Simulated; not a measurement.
The numbers below are computed, except where a source is named.
The dysprosium ion Dy3+, 63 electrons, occupied as [Xe] 4f9.

Level of theory: Dirac Kohn-Sham, PBE, spin-unpolarised, spherical densities, finite nucleus; open shells fill j = l - 1/2 first; Fermi nuclear charge, rms radius 5.2218 fm (a radial shooting solver on a logarithmic mesh with Libxc functionals).

Energy parts (hartree):
total: -12165.6190
kinetic: 13342.8669
electron-nucleus: -29922.9554
Hartree: 4677.9127
exchange-correlation: -263.4431

Orbitals (lengths in bohr, moments of r in powers of bohr; r(max) is where P^2 peaks):
| orbital | occ. | eigenvalue (hartree) | <1/r> | r(max) |
|---|---|---|---|---|
| 1s1/2 | 2 | -1970.586 | 74.55 | 0.01337 |
| 2s1/2 | 2 | -328.9724 | 17.86 | 0.07621 |
| 2p1/2 | 2 | -312.9520 | 17.84 | 0.05740 |
| 2p3/2 | 4 | -283.5468 | 15.62 | 0.06342 |
| 3s1/2 | 2 | -74.16800 | 6.524 | 0.2157 |
| 3p1/2 | 2 | -67.17380 | 6.440 | 0.2031 |
| 3p3/2 | 4 | -61.06793 | 5.876 | 0.2157 |
| 3d3/2 | 4 | -49.03777 | 5.757 | 0.1709 |
| 3d5/2 | 6 | -47.70469 | 5.618 | 0.1744 |
| 4s1/2 | 2 | -15.63203 | 2.729 | 0.4943 |
| 4p1/2 | 2 | -12.87075 | 2.622 | 0.4975 |
| 4p3/2 | 4 | -11.50255 | 2.429 | 0.5244 |
| 4d3/2 | 4 | -6.95208 | 2.210 | 0.5293 |
| 4d5/2 | 6 | -6.70357 | 2.162 | 0.5380 |
| 4f5/2 | 6 | -1.28724 | 1.630 | 0.5321 |
| 4f7/2 | 3 | -1.25254 | 1.609 | 0.5371 |
| 5s1/2 | 2 | -2.87107 | 1.046 | 1.148 |
| 5p1/2 | 2 | -2.10251 | 0.9297 | 1.247 |
| 5p3/2 | 4 | -1.91305 | 0.8645 | 1.324 |

The highest occupied level is 4f7/2 at -34.083 eV. Summed over all electrons, <r^2> = 34.21 bohr^2, which gives a Langevin (diamagnetic) susceptibility term of -27.1 x 10^-6 cm^3/mol. The electron density at the nucleus is 7.403e+05 e/bohr^3. The density falls to 0.001 e/bohr^3 at r = 3.19 bohr.

Cost: the calculation behind this took 0.15 s of wall time on one thread (processor not recorded).
